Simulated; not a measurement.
A set of 12 reactions (ligand exchange), with CCSD(T)/CBS values in kJ/mol:

```tsv
reaction	ΔE
`[F][Al]1[SiH2]C[SiH2]1` + H₂S → `[SH][Al]1[SiH2]C[SiH2]1` + H–F	62.2
`C[CH]([SiH3])[SnH3]` + `NC([SiH3])S` → `NC([SiH3])S[SiH3]` + `C[CH2][SnH3]`	-56.4
`[CH3][Cd][Cl]` + H–F → `[CH3][Cd][F]` + HCl	83.0
`C=[C]([AlH2])[GeH3]` + `OC=S` → `[AlH2][O]C=S` + `C=[CH][GeH3]`	-125.4
`C[Si@@H](Cl)S[Si@@H](F)Cl` + HI → `F[SiH](Cl)I` + `C[SiH](S)Cl`	-11.6
`[CH3][Al]([CH3])[TeH]` + HCl → `[CH3][Al]([CH3])[Cl]` + H₂Te	-43.7
`[CH3][GeH]([NH2])[Cl]` + H–F → `[CH3][GeH]([NH2])[F]` + HCl	12.6
`C[O][Mg][CH3]` + `O[SiH3]` → `[CH3][Mg][O][SiH3]` + CH₃OH	-41.5
`[SnH3][CH2]C1=CC1` + `N[SiH3]` → `[SiH3][NH][SnH3]` + `CC1=CC1`	-18.4
`C[O][Ga]([OH])[Cl]` + H₂S → `[OH][Ga]([SH])[Cl]` + CH₃OH	-39.2
`[OH][Hf]([F])([Cl])[Cl]` + CH₃SH → `C[S][Hf]([OH])([F])[Cl]` + HCl	77.2
`[AlH2][SiH2][SiH2]Cl` + HCl → `[AlH2][SiH2]Cl` + `[SiH3]Cl`	-54.2
```

Calculated with an electronic-structure code (gas phase, PBE0-D4/def2-TZVP geometries, no zero-point term in ΔE). CCSD(T)/CBS adds triple-zeta CCSD(T) − MP2 to the extrapolated MP2 energy (def2 sets, frozen cores). This one scheme is used for every species. DFT in def2-TZVPP. B3LYP here is the variant with VWN-RPA as its local correlation; programs differ in this. Elements past krypton have def2 core potentials. For Cd, Ga, Ge, Hf, I, Mg, Sn, Te outer-core shells are correlated without core-valence functions, which leaves a few kJ/mol of doubt a bond. Scalar relativity is left out up to krypton. Each species was taken in one conformer, which may not be the lowest. Close contacts that the SMILES don't draw, and that count in the energies: Cl···Al 2.53 Å in `[AlH2][SiH2][SiH2]Cl`.

(1) Give the mean, mean absolute and largest difference (level minus CCSD(T)/CBS, kJ/mol) for: PBE-D4, r2SCAN-D4, ωB97X-V, ωB97M-V, B2PLYP, PBE, PBE0, B3LYP, MP2/def2-TZVPP, CCSD/def2-TZVPP, HF/def2-QZVPP, SCS-MP2/def2-QZVPP, MP2/CBS(def2), CCSD/CBS(def2). (Best estimate.)

The largest T1 diagnostic in the set is 0.018, for `[AlH2][O]C=S` (customary mark 0.02).

CCSD(T)/CBS is a level of theory with its own doubt, and the functionals carry their triple-zeta basis error, so these figures describe this set and don't rank the functionals.

Answers

(1) The program gave:
| level | mean | mean absolute | largest |
| --- | --- | --- | --- |
| PBE-D4 | 1.1 | 7.4 | 21.1 |
| r2SCAN-D4 | -0.9 | 4.6 | -9.8 |
| ωB97X-V | -0.8 | 4.4 | -9.3 |
| ωB97M-V | -0.1 | 3.4 | -9.3 |
| B2PLYP | -2.4 | 5.8 | -11.2 |
| PBE | -0.6 | 6.6 | -14.7 |
| PBE0 | -0.3 | 4.5 | -9.4 |
| B3LYP | -3.8 | 8.4 | -14.7 |
| MP2/def2-TZVPP | 0.9 | 2.2 | 4.7 |
| CCSD/def2-TZVPP | -0.2 | 3.2 | -5.6 |
| HF/def2-QZVPP | -6.4 | 14.8 | -47.8 |
| SCS-MP2/def2-QZVPP | -1.4 | 3.5 | -14.6 |
| MP2/CBS(def2) | 0.3 | 3.1 | -6.6 |
| CCSD/CBS(def2) | -0.8 | 2.3 | -7.2 |

Wall times of runs on species here (2 to 14 atoms): PBE-D4/def2-TZVPP single point (40 runs), 0.2 to 4.1 s each on 2 to 4 threads, plus one NVIDIA H100 GPU for 5 of the runs; r2SCAN-D4/def2-TZVPP single point (40 runs), 0.45 to 8 s each on 2 to 4 threads, plus one NVIDIA H100 GPU for 5 of the runs; wB97X-V/def2-TZVPP single point (40 runs), 0.4 to 14 s each on 2 to 4 threads, plus one NVIDIA H100 GPU for 5 of the runs; CCSD(T)/def2-QZVPP single point (12 runs), 0.75 to 87 s each on 2 to 4 threads, plus one NVIDIA H100 GPU for 2 of the runs; MP2/def2-QZVPP single point (28 runs), 3.3 to 32 s each on 2 to 4 threads, plus one NVIDIA H100 GPU for 6 of the runs; PBE0-D4/def2-TZVP vibrational analysis (29 runs), 1.2 s to 3.6 min each on 2 to 4 threads. They ran on various AMD EPYC, Arm Neoverse and Intel Xeon processors (where recorded). Some hosts and some GPUs were shared with other jobs. The program was a development build.
